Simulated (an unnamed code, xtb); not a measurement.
One start relaxed at several levels (xtb for GFN2-xTB, else the unnamed code in def2-TZVP with def2 ECPs; the unnamed code runs restricted): NbCl5 (intended: SMILES [Cl][Nb]([Cl])([Cl])([Cl])[Cl]), every atom displaced at random, sigma 0.20 A.

```xyz
6

Nb     0.2049    -0.0361    -0.0870
Cl     0.2016     0.6801    -2.1104
Cl     1.3462     1.8556     0.4146
Cl    -1.5964    -1.8146    -0.2362
Cl     1.2994    -1.6163     0.4247
Cl    -1.4557     0.9313     1.5943
```
Charge 0, spin multiplicity 1.

Bonds are judged by distance (1.2 times the sum of covalent radii, 1.32 for bridging hydrogen, 1.5 where pieces are held stiffly; atoms across a flat four-ring of two O, N, S or halogen bridges, and doubly bridged s-block atoms, are not joined).

| level | first stationary point | lowering from it (kcal/mol) | final structure | point group | Cl–Nb bonds (Å) | lowest mode (cm⁻¹) | rough cost (core-s, shared machine) |
|---|---|---|---|---|---|---|---|
| GFN2-xTB | minimum | 0.0 | same bonds | D3h | 2.257 to 2.305 | 60 | - |
| PBE | minimum | 0.0 | same bonds | D3h | 2.283 to 2.335 | 57 | 200 |
| PBE0 | minimum | 0.0 | same bonds | D3h | 2.263 to 2.315 | 58 | 400 |
